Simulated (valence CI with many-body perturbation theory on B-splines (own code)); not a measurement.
## Level structure of Bk LXVI

Computed by configuration interaction combined with many-body perturbation theory (CI+MBPT): four valence electrons over a frozen Dirac-Fock core [Ar] 3d10, radial functions for each j: 11 s, 11 p, 10 d, 8 f, 5 g, 2 h, with the one-electron correlation potential Σ1, the two-electron term Σ2, the three-electron term Σ3, Breit, model QED; selected CI, second order for the rest, scaled by the run's own slope (own B-spline code, finite nucleus).

The last digits are not significant, and no measured levels were compared; by estimate large intervals hold to a few tenths of a per cent, small ones and those within an open d or f shell to about a per cent. Among the levels kept, up to 570 cm⁻¹ of a level comes from second order outside the variational space, and about a tenth of that is noise between levels of different J, which matters for small intervals.

Levels 1 to 45 of 178, with energies above the lowest level, (4s^2 4p1/2^2) J=0. "Leading %" is the weight of the configuration and term that name the level; weights of strongly mixed levels are sums over their largest components and can fall short. In the jj column 3d3/2^4 stands for four electrons in 3d with j = 3/2. Lifetimes count E1, E2, E3, M1 and M2 decay at the calculated energies, and are blank where another channel may lead or the interval is too uncertain; long ones can be off by a factor of two.

| No. | Configuration | Term | J | E (× 10³ cm⁻¹) | Leading % | Second component | Lifetime | Leading jj |
| --- | --- | --- | --- | --- | --- | --- | --- | --- |
| 1 | 4s2.4p2 | 3P | 0 | 0.00 | 68 | 32 % 4s2.4p2 1S |  | 4s^2 4p1/2^2 (100 %) |
| 2 | 4s2.4p2 | 3P | 1 | 3312.7 | 100 |  | 2.44 ns | 4s^2 4p1/2 4p3/2 (100 %) |
| 3 | 4s2.4p2 | 1D | 2 | 3361.9 | 65 | 34 % 4s2.4p2 3P | 20.3 ns | 4s^2 4p1/2 4p3/2 (100 %) |
| 4 | 4s.4p3 | 3P° | 2 | 4624.9 | 48 | 25 % 4s.4p3 5S° | 16.0 ps | 4s 4p1/2^2 4p3/2 (99 %) |
| 5 | 4s.4p3 | 3D° | 1 | 4793.9 | 30 | 29 % 4s.4p3 1P° | 260 fs | 4s 4p1/2^2 4p3/2 (94 %) |
| 6 | 4s2.4p.4d | 3F° | 2 | 5221.1 | 75 | 20 % 4s2.4p.4d 1D° | 21.1 ps | 4s^2 4p1/2 4d3/2 (100 %) |
| 7 | 4s2.4p.4d | 3D° | 1 | 5451.8 | 49 | 30 % 4s2.4p.4d 1P° | 74.2 fs | 4s^2 4p1/2 4d3/2 (94 %) |
| 8 | 4s2.4p.4d | 3P° | 2 | 6010.9 | 47 | 34 % 4s2.4p.4d 3D° | 852 fs | 4s^2 4p1/2 4d5/2 (98 %) |
| 9 | 4s2.4p.4d | 3F° | 3 | 6024.4 | 49 | 29 % 4s2.4p.4d 1F° | 1.10 ps | 4s^2 4p1/2 4d5/2 (99 %) |
| 10 | 4s.4p2.4d | 3D | 1 | 6548.2 | 47 | 36 % 4s.4p2.4d 5F | 7.22 ps | 4s 4p1/2^2 4d3/2 (100 %) |
| 11 | 4s.4p2.4d | 3D | 2 | 6596.5 | 30 | 16 % 4s.4p2.4d 5F | 7.22 ps | 4s 4p1/2^2 4d3/2 (98 %) |
| 12 | 4s2.4p2 | 3P | 2 | 6714.0 | 65 | 34 % 4s2.4p2 1D | 380 ps | 4s^2 4p3/2^2 (99 %) |
| 13 | 4s2.4p2 | 1S | 0 | 6822.5 | 67 | 32 % 4s2.4p2 3P | 565 ps | 4s^2 4p3/2^2 (99 %) |
| 14 | 4s.4p2.4d | 3D | 3 | 7305.9 | 37 | 18 % 4s.4p2.4d 5D | 1.06 ps | 4s 4p1/2^2 4d5/2 (98 %) |
| 15 | 4s.4p2.4d | 3F | 2 | 7402.3 | 26 | 22 % 4s.4p2.4d 1D | 984 fs | 4s 4p1/2^2 4d5/2 (98 %) |
| 16 | 4s.4p3 | 3D° | 2 | 7879.2 | 49 | 47 % 4s.4p3 5S° | 622 fs | 4s 4p1/2 4p3/2^2 (98 %) |
| 17 | 4s.4p3 | 3D° | 3 | 7989.5 | 98 |  | 757 fs | 4s 4p1/2 4p3/2^2 (98 %) |
| 18 | 4s2.4p.4f | 3G | 3 | 8053.1 | 73 | 19 % 4s2.4p.4f 1F | 1.33 ps | 4s^2 4p1/2 4f5/2 (99 %) |
| 19 | 4s.4p3 | 3P° | 0 | 8055.2 | 95 | 4 % 4s2.4p.4d 3P° | 350 fs | 4s 4p1/2 4p3/2^2 (95 %) |
| 20 | 4s2.4p.4f | 3F | 2 | 8129.6 | 46 | 31 % 4s2.4p.4f 1D | 1.38 ps | 4s^2 4p1/2 4f5/2 (99 %) |
| 21 | 4s.4p3 | 3P° | 1 | 8151.4 | 41 | 20 % 4s.4p3 3S° | 201 fs | 4s 4p1/2 4p3/2^2 (95 %) |
| 22 | 4s.4p3 | 1D° | 2 | 8163.4 | 70 | 14 % 4s.4p3 3D° | 148 fs | 4s 4p1/2 4p3/2^2 (92 %) |
| 23 | 4s.4p3 | 3S° | 1 | 8182.1 | 34 | 26 % 4s.4p3 3P° | 116 fs | 4s 4p1/2 4p3/2^2 (99 %) |
| 24 | 4s2.4p.4f | 3D | 3 | 8308.2 | 52 | 30 % 4s2.4p.4f 3F | 1.85 ps | 4s^2 4p1/2 4f7/2 (98 %) |
| 25 | 4s2.4p.4f | 3G | 4 | 8311.9 | 42 | 31 % 4s2.4p.4f 1G | 2.41 ps | 4s^2 4p1/2 4f7/2 (99 %) |
| 26 | 4s2.4p.4d | 3D° | 2 | 8729.0 | 49 | 20 % 4s2.4p.4d 1D° | 83.7 fs | 4s^2 4p3/2 4d3/2 (91 %) |
| 27 | 4s2.4p.4d | 3F° | 3 | 8745.7 | 49 | 37 % 4s2.4p.4d 1F° | 125 fs | 4s^2 4p3/2 4d3/2 (97 %) |
| 28 | 4s2.4p.4d | 3P° | 0 | 8751.5 | 95 | 4 % 4s.4p3 3P° | 104 fs | 4s^2 4p3/2 4d3/2 (95 %) |
| 29 | 4s2.4p.4d | 3P° | 1 | 8752.3 | 54 | 36 % 4s2.4p.4d 3D° | 98.8 fs | 4s^2 4p3/2 4d3/2 (95 %) |
| 30 | 4s2.4p.4d | 3F° | 4 | 9276.4 | 99 |  | 1.27 ns | 4s^2 4p3/2 4d5/2 (99 %) |
| 31 | 4s2.4p.4d | 3P° | 2 | 9343.7 | 44 | 42 % 4s2.4p.4d 1D° | 1.41 ps | 4s^2 4p3/2 4d5/2 (98 %) |
| 32 | 4s.4p2.4f | 3F° | 2 | 9389.9 | 45 | 32 % 4s.4p2.4f 5G° | 974 fs | 4s 4p1/2^2 4f5/2 (99 %) |
| 33 | 4s.4p2.4f | 3F° | 3 | 9405.9 | 29 | 14 % 4s.4p2.4f 5G° | 1.20 ps | 4s 4p1/2^2 4f5/2 (97 %) |
| 34 | 4p4 | 3P | 2 | 9464.1 | 58 | 29 % 4p4 1D | 180 fs | 4p1/2^2 4p3/2^2 (87 %) |
| 35 | 4s2.4p.4d | 3D° | 3 | 9479.4 | 64 | 33 % 4s2.4p.4d 1F° | 476 fs | 4s^2 4p3/2 4d5/2 (96 %) |
| 36 | 4s2.4p.4d | 1P° | 1 | 9520.6 | 62 | 25 % 4s2.4p.4d 3P° | 725 fs | 4s^2 4p3/2 4d5/2 (98 %) |
| 37 | 4p4 | 1S | 0 | 9563.1 | 56 | 30 % 4p4 3P | 184 fs | 4p1/2^2 4p3/2^2 (86 %) |
| 38 | 4s.4p2.4f | 3F° | 4 | 9618.0 | 39 | 18 % 4s.4p2.4f 5D° | 2.10 ps | 4s 4p1/2^2 4f7/2 (99 %) |
| 39 | 4s.4p2.4f | 3G° | 3 | 9662.4 | 25 | 22 % 4s.4p2.4f 1F° | 1.85 ps | 4s 4p1/2^2 4f7/2 (98 %) |
| 40 | 4s.4p2.4d | 5D | 0 | 9751.5 | 80 | 12 % 4s.4p2.4d 3P | 1.64 ps | 4s 4p1/2 4p3/2 4d3/2 (94 %) |
| 41 | 4s.4p2.4d | 5D | 1 | 9751.5 | 50 | 23 % 4s.4p2.4d 5F | 4.58 ps | 4s 4p1/2 4p3/2 4d3/2 (100 %) |
| 42 | 4s.4p2.4d | 5F | 2 | 9758.4 | 43 | 15 % 4s.4p2.4d 3F | 818 fs | 4s 4p1/2 4p3/2 4d3/2 (95 %) |
| 43 | 4s.4p2.4d | 5F | 3 | 9792.1 | 42 | 35 % 4s.4p2.4d 3F | 3.33 ps | 4s 4p1/2 4p3/2 4d3/2 (98 %) |
| 44 | 4s.4p2.4d | 3G | 4 | 9893.4 | 33 | 19 % 4s.4p2.4d 1G | 11.1 ps | 4s 4p1/2 4p3/2 4d3/2 (97 %) |
| 45 | 4s.4p2.4d | 3F | 2 | 9978.0 | 63 | 11 % 4s.4p2.4d 3P | 191 fs | 4s 4p1/2 4p3/2 4d3/2 (95 %) |

The ionisation energy to 4s2.4p 2P°_1/2 of the next ion comes out as 4945.3 eV (NIST: 4940 ± 30 eV (theoretical)). All 178 levels together are meant to be complete up to 13621 × 10³ cm⁻¹.

Timing: the calculation behind this took 2.8 min of wall time on one thread of Arm Neoverse V1. The host was shared, so the time is rough.
